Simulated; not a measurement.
Reactions of FH6NOSi2, SMILES `O[SiH2]N[SiH2]F`.

Computed with an electronic-structure code on PBE0-D4/def2-TZVP structures; ΔE is electronic, products minus reactants. CCSD(T)/CBS adds triple-zeta CCSD(T) − MP2 to the extrapolated MP2 energy (def2 sets, frozen cores). This one scheme is used for every species. Functionals use def2-TZVPP. For Ge outer-core shells are correlated without core-valence functions, which leaves a few kJ/mol of doubt a bond. Scalar relativity is left out up to krypton. Each species was taken in one conformer, which may not be the lowest.

```tsv
reaction	CCSD(T)/CBS(def2) (kcal/mol)
`O[SiH2]N[SiH2]F` + `C=C` → `C=C[SiH2]N[SiH2]O` + H–F	34.8
`O[SiH2]N[SiH2]F` → `N[SiH2]F` + `O[SiH]`	?
`O[SiH2]N[SiH2]F` + CH₃OH → `CO[SiH2]N[SiH2]O` + H–F	?
`O[SiH2]N[SiH2]F` + SiH₄ → `F[SiH2]N[SiH2][SiH3]` + H₂O	26.6
`O[SiH2]N[SiH2]F` + NH₃ → `N[SiH2]N[SiH2]O` + H–F	21.8
`O[SiH2]N[SiH2]F` + CH₄ → `C[SiH2]N[SiH2]F` + H₂O	25.8
`O[SiH2]N[SiH2]F` + `F[SiH](Cl)[GeH3]` → `O[SiH2][SiH](F)Cl` + `F[SiH2][NH][GeH3]`	21.6
`O[SiH2]N[SiH2]F` + CH₃SH → `CS[SiH2]O` + `N[SiH2]F`	?
`O[SiH2]N[SiH2]F` + H₂ → `O[SiH2]N[SiH3]` + H–F	32.1
`O[SiH2]N[SiH2]F` + H–F → `F[SiH2]N[SiH2]F` + H₂O	-10.3
```

(1) Fill in the missing values. (An estimate is asked.)

Largest T1 diagnostic: 0.016, for `O[SiH]`.

## Answers

(1) Computed: `O[SiH2]N[SiH2]F` → `N[SiH2]F` + `O[SiH]`: +62.1 kcal/mol; `O[SiH2]N[SiH2]F` + CH₃OH → `CO[SiH2]N[SiH2]O` + H–F: +10.7 kcal/mol; `O[SiH2]N[SiH2]F` + CH₃SH → `CS[SiH2]O` + `N[SiH2]F`: +1.3 kcal/mol.

Wall-clock times of runs on species here (2 to 15 atoms): PBE0-D4/def2-TZVPP single point (23 runs), 0.05 to 4.6 s each on 2 to 4 threads, plus one NVIDIA H100 GPU for 2 of the runs; PBE0-D4/def2-TZVP vibrational analysis (18 runs), 0.15 s to 3 min each on 2 to 4 threads, plus one NVIDIA H100 GPU for one of the runs. They ran on various AMD EPYC, Arm Neoverse and Intel Xeon processors (where recorded). Some hosts and some GPUs were shared, so the times are rough. The program was a development build.
